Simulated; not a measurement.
Reaction (formal exchange of groups at a Te–C bond): `[GeH3][O]C[TeH]` + `C1[O][AlH][SiH2]1` → `[TeH]C1[O][AlH][SiH2]1` + `C[O][GeH3]`

Calculated with an electronic-structure code (gas phase, PBE0-D4/def2-TZVP geometries, no zero-point term in ΔE). CCSD(T)/CBS is the MP2 limit (def2-TZVPP, def2-QZVPP) plus CCSD(T) − MP2 in def2-TZVPP, frozen cores. DFT in def2-TZVPP. B3LYP here is the variant with VWN-RPA as its local correlation; programs differ in this. Elements past krypton have def2 core potentials. For Ge, Te outer-core shells are correlated without core-valence functions, which leaves a few kJ/mol of doubt a bond. Scalar relativity is left out up to krypton. One conformer a species, not always the lowest.

`[GeH3][O]C[TeH]`:

Z-matrix (Å, degrees):
```
Ge
O 1 1.791
H 1 1.540 2 108.4
H 1 1.529 2 104.5 3 -120.2
H 1 1.540 2 108.5 3 119.6
C 2 1.390 1 117.9 3 -59.5
Te 6 2.154 2 111.5 1 179.0
H 6 1.095 2 113.0 1 59.6
H 6 1.097 2 112.9 1 -64.2
H 7 1.658 6 93.1 2 -77.0
```

`C1[O][AlH][SiH2]1`:

```xyz
9

C    -0.859    0.480    0.448
O     0.066    0.140    1.499
Al    1.405   -0.618    0.723
Si    0.000   -0.135   -1.173
H    -1.035    1.560    0.448
H    -1.820   -0.014    0.629
H     2.687   -1.171    1.468
H     0.312    0.951   -2.145
H    -0.757   -1.194   -1.898
```

`[TeH]C1[O][AlH][SiH2]1`:

Z-matrix (Å, degrees):
```
C
O 1 1.421
Al 1 2.523 2 41.4
Te 1 2.166 2 113.1 3 -120.8
Si 1 1.933 2 105.1 3 3.7
H 1 1.095 2 109.9 3 125.4
H 3 1.579 1 157.2 2 -2.9
H 4 1.661 1 94.0 2 88.9
H 5 1.491 1 112.3 2 112.5
H 5 1.486 1 115.6 2 -122.5
```

`C[O][GeH3]`:

```xyz
9

C     0.775    0.367    1.072
O     0.755   -0.462   -0.063
Ge   -0.697   -0.425   -1.092
H     1.730    0.219    1.582
H    -0.030    0.123    1.779
H     0.691    1.431    0.811
H    -1.918   -0.843   -0.249
H    -0.408   -1.419   -2.219
H    -0.898    1.009   -1.622
```

```csv
level,ΔE (kJ/mol),difference from CCSD(T)/CBS
PBE-D4,-11.1,2.9
r2SCAN-D4,-10.8,3.2
PBE0-D4,-10.9,3.1
B3LYP-D4,-11.2,2.8
ωB97X-V,-9.2,4.8
ωB97M-V,-9.7,4.3
B2PLYP,-9.4,4.6
PBE,-7.2,6.8
r2SCAN,-10.1,3.9
PBE0,-7.6,6.4
B3LYP,-4.8,9.2
HF/def2-TZVPP,-4.1,9.9
MP2/def2-TZVPP,-16.7,-2.7
SCS-MP2/def2-TZVPP,-14.0,0.0
CCSD/def2-TZVPP,-10.1,3.9
CCSD(T)/def2-TZVPP,-12.3,1.7
HF/def2-QZVPP,-4.0,10.0
MP2/def2-QZVPP,-17.6,-3.6
SCS-MP2/def2-QZVPP,-14.7,-0.7
HF/CBS(def2),-4.0,10.0
MP2/CBS(def2),-18.3,-4.3
CCSD/CBS(def2),-11.7,2.3
CCSD(T)/CBS,-14.0,0
```

Largest T1 diagnostic among the species: 0.016.

In def2-TZVPP, CCSD(T) changes the Hartree–Fock value by −8.2 kJ/mol (the triples alone add −2.3 kJ/mol) and MP2 changes it by −12.6 kJ/mol. The D4 term adds −6.5 kJ/mol with B3LYP and −3.4 kJ/mol with PBE0; it sums over pairs of atoms, weighted by their polarisabilities, and B3LYP, whose exchange is more repulsive, gets the larger term.

CCSD(T)/CBS has its own doubt, a few kJ/mol and more with outer-core shells, so smaller differences from it don't rank the levels.

Wall-clock times of runs on species here (9 to 10 atoms): PBE-D4/def2-TZVPP single point (4 runs), 1.5 to 3.6 s each on 2 to 4 threads; r2SCAN-D4/def2-TZVPP single point (4 runs), 2.6 to 8 s each on 2 to 4 threads; B97M-V/def2-TZVPP single point (2 runs), 4.9 to 5 s each on 2 threads; wB97M-V/def2-TZVPP single point (4 runs), 6.5 to 19 s each on 2 to 4 threads; PBE0-D4/def2-TZVP relaxation (4 runs), 9.5 to 71 s each on 2 to 4 threads; PBE0-D4/def2-TZVP vibrational analysis (2 runs), 64 to 83 s each on 2 threads. They ran on Arm Neoverse V1 or Intel Xeon 6975P-C (where recorded). Some hosts were shared, so the times are rough. The program was a development build.
